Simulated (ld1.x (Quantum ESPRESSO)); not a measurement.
What one change does to a pseudopotential (Pa (Z = 91), TM)

protactinium (Pa), norm-conserving Troullier–Martins (Kleinman–Bylander form), made with ld1.x (Quantum ESPRESSO) 7.5 (PBE, scalar-relativistic). Core [Xe] 4f14 5d10 6s2, reference 5f2 6p6 6d2 7s1 7p0. Waves: 7s (bound): rc 3.50 bohr; 6p (bound): rc 1.80 bohr; 6d (bound): rc 3.95 bohr; 5f (bound): rc 1.05 bohr. Local part: all-electron potential smoothed inside 2.50 bohr (lloc = -1). Core correction: none.

All-electron outer shells of the reference configuration (PBE, scalar-relativistic, ld1.x):

```json
{"shell": "5d", "level (eV)": "-92.31", "outermost node (bohr)": "0.43", "outermost maximum (bohr)": "0.82"}
{"shell": "6s", "level (eV)": "-44.83", "outermost node (bohr)": "0.80", "outermost maximum (bohr)": "1.39"}
{"shell": "6p", "level (eV)": "-21.64", "outermost node (bohr)": "0.91", "outermost maximum (bohr)": "1.65"}
{"shell": "7s", "level (eV)": "-3.84", "outermost node (bohr)": "1.80", "outermost maximum (bohr)": "3.58"}
{"shell": "6d", "level (eV)": "-1.92", "outermost node (bohr)": "1.10", "outermost maximum (bohr)": "2.49"}
{"shell": "5f", "level (eV)": "-1.58", "outermost node (bohr)": "0.45", "outermost maximum (bohr)": "1.11"}
{"shell": "7p", "level (eV)": "-1.04", "outermost node (bohr)": "2.28", "outermost maximum (bohr)": "5.22"}
```

Change: core correction a·sin(br)/r model core inside 1.18 bohr.

Cutoffs: the cutoffs (Ry, on a coarse ladder) from which the occupation-weighted sum of valence levels, in a spherical-Bessel basis at the reference potential, stays within 10 and 1 mRy of its value at 400 Ry; they do not see the model core or the augmentation charge, which bear on the density cutoff. Errors are all-electron minus pseudo energies relative to the spin-unpolarised reference configuration.

Question: How do hardness, ghosts and transferability respond?

Answer: The potential gets neither clearly harder nor softer (160 Ry and 180 Ry → 160 Ry and 180 Ry); both files keep a bound ghost (s); of the 7 tests that both files solve, the error grows in 5 and shrinks in 2 by more than 15 % and 0.3 meV (median size 9.6 → 14.5 meV). A model core, the more so a compact one, raises the density cutoff, which this test does not measure.

```tsv
quantity	base	changed
cutoff, loose	160 Ry	160 Ry
cutoff, tight	180 Ry	180 Ry
bound ghosts	s	s
error for 5f2 6p6 6d1 7s2 7p0, meV [ΔE -1.86 eV]	-5.0	-6.5
error for 5f2 6p6 6d1 7s1 7p0, meV [ΔE 4.73 eV]	+3.4	+0.4
error for 5f2 6p6 6d1 7s0 7p0, meV [ΔE 16.55 eV]	+4.7	-15
error for 5f2 6p6 6d0 7s2 7p1, meV [ΔE -0.26 eV]	-13	-25
error for 5f2 6p6 6d0 7s0 7p0, meV [ΔE 34.44 eV]	+41	-29
error for 5f2 6p6 6d2 7s0 7p0, meV [ΔE 6.13 eV]	-9.6	-13
error for 5f3 6p6 6d0 7s2 7p0, meV [ΔE -1.06 eV]	-40	-105
s: phases at 4.30 bohr within 0.05 rad from the reference energy up to (Ry; the scan ends near 5)	n/a	n/a
p: phases at 4.30 bohr within 0.05 rad from the reference energy up to (Ry; the scan ends near 5)	2.6	2.6
d: phases at 4.30 bohr within 0.05 rad from the reference energy up to (Ry; the scan ends near 5)	1.0	1.0
f: phases at 4.30 bohr within 0.05 rad from the reference energy up to (Ry; the scan ends near 5)	0.8	0.8
```

Base: These tests converged, but a pseudo level misses the all-electron one widely, so the file describes the atom poorly there or has found another state: 5f2 6p6 6d0 7s0 7p0: empty 7s by 2.4 eV (a node warning on the way). Changed file: These tests converged, but a pseudo level misses the all-electron one widely, so the file describes the atom poorly there or has found another state: 5f2 6p6 6d0 7s0 7p0: empty 7s by 2.4 eV (a node warning on the way). A true bound ghost makes a file unfit for plane-wave use even where its test errors are small: the radial tests pick states by their node count and pass the ghost by.

Of two timed runs behind this, the shorter needed 2.5 s of wall time and the longer 3.6 s, on one thread (processor not recorded).
